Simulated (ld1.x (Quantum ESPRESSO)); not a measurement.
# Fr (Z = 87): PAW pseudisation with Wu–Cohen, scalar-relativistic reference atom.

```
Element                 : Fr (Z = 87)
Generator               : ld1.x (Quantum ESPRESSO) 7.5
Type                    : PAW
Functional              : Wu–Cohen
Relativity              : scalar-relativistic
Frozen core             : [Xe] 4f14 5d10
Valence charge          : 9
Reference configuration : 6s2 6p6 7s1 7p0
Partial waves           : 6s (bound): rcut 2.50, rcutus 2.65 bohr; 7s (bound): rcut 2.50, rcutus 2.65 bohr; 6p (bound): rcut 4.05, rcutus 4.75 bohr; 7p (bound, empty): rcut 4.05, rcutus 4.75 bohr; 6d channel at 0.05 Ry: rcut 2.95, rcutus 3.45 bohr; 6d channel at 0.65 Ry: rcut 2.95, rcutus 3.45 bohr
Local potential         : all-electron potential smoothed inside 3.90 bohr (lloc = -1)
Core correction         : Bessel-smoothed model core inside 2.34 bohr
Augmentation charge     : PSQ, inside the norm-conserving radii
```

What the tests gave:

| Property | Result |
| --- | --- |
| Configuration tests | test run stopped at test 4 of 5 (negative rho), 1 before it not solved; not counted: 6s2 6p6 7s0 7p0 (solver errors, printed error -354 eV) |
| Lowest eigenvalue of the overlap operator | -115.42 (p channel); it is negative, so in a basis up to 400 Ry S is not positive definite and the file is unfit for use |
| Density cutoff estimated by the generator | 47 Ry |

The ghost test of this file was not conclusive. Its overlap operator is not positive definite in a basis up to 400 Ry (lowest eigenvalue p -115.42, d -60.16), so the file is unfit for use: the generalised eigenproblem breaks down once the basis is large enough, and its test numbers describe a broken file.

Generation and tests took about 1.7 s on one core of a shared server CPU.
